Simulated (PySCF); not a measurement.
# Telling isomers of C6H10O apart by NMR

- shieldings: GIAO PBE0/pcSseg-1
- GFN2-xTB geometry
- code: PySCF
- fast rotation and ring inversion assumed for equivalent nuclei, a single conformation, no relativistic terms, no solvent

Chemical shifts δ = σref − σ; TMS for ¹H, ¹³C, all at this level. Where no couplings were computed, multiplicities follow the n + 1 count of equivalent neighbours, and m marks all less simple cases (inequivalent or close neighbours, rings, F or P nearby). Shifts are as computed. Against solution values, carbons near 30 ppm lie about +3 ppm off and those near 130 ppm about +5 ppm. Of 1211 compounds with measured shifts, 218 miss one by over three times the rms of a fit or turn the order of signals round; such compounds aren't used in these exercises.

(1) Tabulate the signals of `CC(C)(C)C=C=O`, `C=CC(=C)COC`, `CCC1=CCCO1` and their relative energies.

(2) What is the quickest way to tell CC(C)(C)C=C=O from C=CC(=C)COC?

(3) What is the quickest way to tell CC(C)(C)C=C=O from CCC1=CCCO1?

(4) What is the quickest way to tell C=CC(=C)COC from CCC1=CCCO1?

Answers

(1) 
| SMILES | carbon types | δC | δH | E rel. (kcal/mol) |
| --- | --- | --- | --- | --- |
| CC(C)(C)C=C=O | 2×C 1×CH 3×CH3 | 205.1, 34.1, 32.5, 32.3 | 2.73 (s, 1H), 1.21 (s, 9H) | 1.9 |
| C=CC(=C)COC | 1×C 1×CH 3×CH2 1×CH3 | 149.3, 145.8, 124.6, 116.3, 75.7, 61.3 | 6.69 (m, 1H), 5.88 (br s, 1H), 5.51 (br s, 1H), 5.26 (m, 1H), 5.14 (m, 1H), 4.15 (s, 2H), 3.67 (s, 3H) | 27.1 |
| CCC1=CCCO1 | 1×C 1×CH 3×CH2 1×CH3 | 170.6, 96.2, 71.4, 35.0, 26.4, 17.2 | 4.63 (t, 1H), 4.53 (m, 2H), 2.88 (m, 2H), 2.11 (q, 2H), 1.12 (t, 3H) | 0.0 |

Energies are electronic energies at PBE0/pcSseg-1 on these geometries, without zero-point or thermal terms, each for the one conformer computed, which needn't be the lowest.

(2) Count the carbon signals: 4 against 6. The first has a terminal carbon of a ketene (CH) at 32.5 ppm, the second an alkene CH at 145.8 ppm. Their most deshielded carbons lie at 205.1 and 149.3 ppm. In the proton spectra the most deshielded non-exchanging signals are 2.73 (s, 1H) and 6.69 (m, 1H).

(3) Count the carbon signals: 4 against 6. The first has a terminal carbon of a ketene (CH) at 32.5 ppm, the second a β carbon of an enol-ether or enamine type C=C (CH) at 96.2 ppm. Their most deshielded carbons lie at 205.1 and 170.6 ppm. In the proton spectra the most deshielded non-exchanging signals are 2.73 (s, 1H) and 4.63 (t, 1H).

(4) Both give the same number of carbon signals, with the same numbers of each carbon type, so the positions decide. The first has a terminal =CH2 carbon at 124.6 ppm, the second a β carbon of an enol-ether or enamine type C=C (CH) at 96.2 ppm. Their most deshielded carbons lie at 149.3 and 170.6 ppm. In the proton spectra the most deshielded non-exchanging signals are 6.69 (m, 1H) and 4.63 (t, 1H).

Time and hardware: 3 timed runs behind this (PBE0/pcSseg-1 NMR shielding; inputs of 17 atoms) took 20 to 62 s of wall time each, on one thread of AMD EPYC or Intel Xeon Platinum 8488C (where recorded). Some hosts were shared, so the times are rough.
